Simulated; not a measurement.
Reactions of C2H9BSi, SMILES `CB[SiH2]C`.

Program: an electronic-structure code. Geometries: PBE0-D4/def2-TZVP. ΔE: electronic, gas phase. CBS: MP2 limit from def2 TZ/QZ plus the TZ coupled-cluster correction, frozen cores. This one scheme is used for every species. DFT in def2-TZVPP. def2 core potentials past Kr. For Sn outer-core shells are correlated without core-valence functions, which leaves a few kJ/mol of doubt a bond. One conformer a species, not always the lowest.

```json
{"reaction": "`CB[SiH2]C` + `C#CCO` → `C#CB[SiH2]C` + ethanol", "MP2/CBS(def2) (eV)": "-0.48", "r2SCAN-D4 (eV)": "-0.51", "PBE-D4 (eV)": "-0.48", "HF/CBS(def2) (eV)": "-0.49"}
{"reaction": "`CB[SiH2]C` + `C[SiH2][SnH3]` → `CB[SiH3]` + `C[SiH](C)[SnH3]`", "MP2/CBS(def2) (eV)": "-0.06", "r2SCAN-D4 (eV)": "-0.04", "PBE-D4 (eV)": "-0.04", "HF/CBS(def2) (eV)": "-0.01"}
{"reaction": "`CB[SiH2]C` + `O[SiH](O)F` → `CBO[SiH](O)F` + `C[SiH3]`", "MP2/CBS(def2) (eV)": "-1.73", "r2SCAN-D4 (eV)": "-1.68", "PBE-D4 (eV)": "-1.57", "HF/CBS(def2) (eV)": "-1.90"}
{"reaction": "`CB[SiH2]C` + `BNC` → `BN(C)BC` + `C[SiH3]`", "MP2/CBS(def2) (eV)": "-1.34", "r2SCAN-D4 (eV)": "-1.19", "PBE-D4 (eV)": "-1.09", "HF/CBS(def2) (eV)": "-1.32"}
{"reaction": "`CB[SiH2]C` + `CB(N)S` → `CB[SiH2]S` + `CB(C)N`", "MP2/CBS(def2) (eV)": "-0.02", "r2SCAN-D4 (eV)": "-0.01", "PBE-D4 (eV)": "-0.01", "HF/CBS(def2) (eV)": "-0.04"}
{"reaction": "`CB[SiH2]C` + `CNCCN` → `C[SiH2]BN` + `CCCNC`", "MP2/CBS(def2) (eV)": "-1.80", "r2SCAN-D4 (eV)": "-1.73", "PBE-D4 (eV)": "-1.73", "HF/CBS(def2) (eV)": "-1.66"}
{"reaction": "`CB[SiH2]C` + `CCSS[SiH3]` → `CBSCC` + `C[SiH2]S[SiH3]`", "MP2/CBS(def2) (eV)": "-2.34", "r2SCAN-D4 (eV)": "-2.25", "PBE-D4 (eV)": "-2.11", "HF/CBS(def2) (eV)": "-2.31"}
{"reaction": "`CB[SiH2]C` + `N[SiH3]` → `CBN[SiH3]` + `C[SiH3]`", "MP2/CBS(def2) (eV)": "-1.72", "r2SCAN-D4 (eV)": "-1.65", "PBE-D4 (eV)": "-1.58", "HF/CBS(def2) (eV)": "-1.71"}
{"reaction": "`CB[SiH2]C` + `C=C1CC1` → `C=C1CC1C` + `B[SiH2]C`", "MP2/CBS(def2) (eV)": "0.44", "r2SCAN-D4 (eV)": "0.52", "PBE-D4 (eV)": "0.53", "HF/CBS(def2) (eV)": "0.38"}
{"reaction": "`CB[SiH2]C` + `CBCC` → `CB[SiH2]BC` + propane", "MP2/CBS(def2) (eV)": "0.58", "r2SCAN-D4 (eV)": "0.50", "PBE-D4 (eV)": "0.43", "HF/CBS(def2) (eV)": "0.57"}
```

Question: Give the CCSD(T)/CBS values in the same order. (Estimate.)

Answer: the program gave: -0.48, -0.04, -1.69, -1.26, -0.03, -1.75, -2.24, -1.66, 0.45, 0.52 eV.

Largest T1 diagnostic: 0.014, for `C#CB[SiH2]C`.

Wall times of runs on species here (7 to 16 atoms): PBE0-D4/def2-TZVPP single point (29 runs), 0.6 to 12 s each on 2 to 4 threads, plus one NVIDIA H100 GPU for one of the runs; r2SCAN-D4/def2-TZVPP single point (29 runs), 1.2 to 15 s each on 2 to 4 threads, plus one NVIDIA H100 GPU for one of the runs; PBE0-D4/def2-TZVP relaxation (29 runs), 2.9 to 96 s each on 2 to 4 threads, plus one NVIDIA H100 GPU for one of the runs; PBE0-D4/def2-TZVP vibrational analysis (21 runs), 15 s to 9.5 min each on 2 to 4 threads. They ran on various AMD EPYC, Arm Neoverse and Intel Xeon processors (where recorded). Some hosts and some GPUs were shared, so the times are rough. The program was a development build.
